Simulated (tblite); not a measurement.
Parent: `[CH3:1][CH2:2][C@H:3]1[CH2:4][O:5][SiH2:6][O:7]1` with C1–C2–C3–C4 177°, C2–C3–C4–O5 134°, C3–C4–O5–Si6 -12°, C4–O5–Si6–O7 7°, O5–Si6–O7–C3 2°, C4H10O2Si.

Structures optimised with GFN2-xTB, isolated species. One conformer each, not checked by frequencies here.

```
coordinate of the parent    value
                   C1–C2  1.523 Å
                   C2–C3  1.527 Å
                   C3–C4  1.550 Å
                   C4–O5  1.396 Å
                  O5–Si6  1.640 Å
                  Si6–O7  1.634 Å
                   C3–O7  1.405 Å
                C1–C2–C3   111.6°
                C2–C3–C4   112.2°
                C2–C3–O7   110.3°
                C4–C3–O7   107.5°
                C3–C4–O5   108.9°
               C4–O5–Si6   112.3°
               O5–Si6–O7    96.6°
               C3–O7–Si6   113.2°
```

Task: How does the shared frame change in `[CH3:1][CH2:2][C@@:3]1([O:4][SiH3:5])[CH2:6][O:7][SiH2:8][O:9]1` with C1–C2–C3–O4 -57°, C2–C3–O4–Si5 -96°, C2–C3–C6–O7 136°, C3–C6–O7–Si8 -11°, C6–O7–Si8–O9 2°, O7–Si8–O9–C3 10°, C4H12O3Si2? Atoms pair as C1 = C1, C2 = C2, C3 = C3, C4 = C6, O5 = O7, Si6 = Si8, O7 = O9 (parent first).

Result: 
```
   parent   relative  value in the relative  change
    C1–C2      C1–C2                1.522 Å  -0.001
    C2–C3      C2–C3                1.534 Å  +0.007
    C3–C4      C3–C6                1.551 Å  +0.001
    C4–O5      C6–O7                1.396 Å   0.000
   O5–Si6     O7–Si8                1.635 Å  -0.005
   Si6–O7     Si8–O9                1.641 Å  +0.007
    C3–O7      C3–O9                1.397 Å  -0.008
 C1–C2–C3   C1–C2–C3                 112.7°    +1.1
 C2–C3–C4   C2–C3–C6                 113.1°    +0.9
 C2–C3–O7   C2–C3–O9                 108.2°    -2.1
 C4–C3–O7   C6–C3–O9                 107.1°    -0.4
 C3–C4–O5   C3–C6–O7                 108.8°    -0.1
C4–O5–Si6  C6–O7–Si8                 112.3°     0.0
O5–Si6–O7  O7–Si8–O9                  96.4°    -0.2
C3–O7–Si6  C3–O9–Si8                 112.6°    -0.6
```

Of the parent's bonds, C2–C3, Si6–O7 and C3–O7 change most and about equally (-0.008 to +0.007 Å). Bonds of the relative outside the shared frame: C3–O4 1.382, O4–Si5 1.627 Å. Point group C1 → C1.

These are computed values.

Of two timed runs behind this (GFN2-xTB geometry optimisation; inputs of 17 to 21 atoms), the shorter needed 1.5 s of wall time and the longer 5.6 s, on one thread of Intel Xeon at 2.5 GHz. The hosts were shared, so the times are rough.
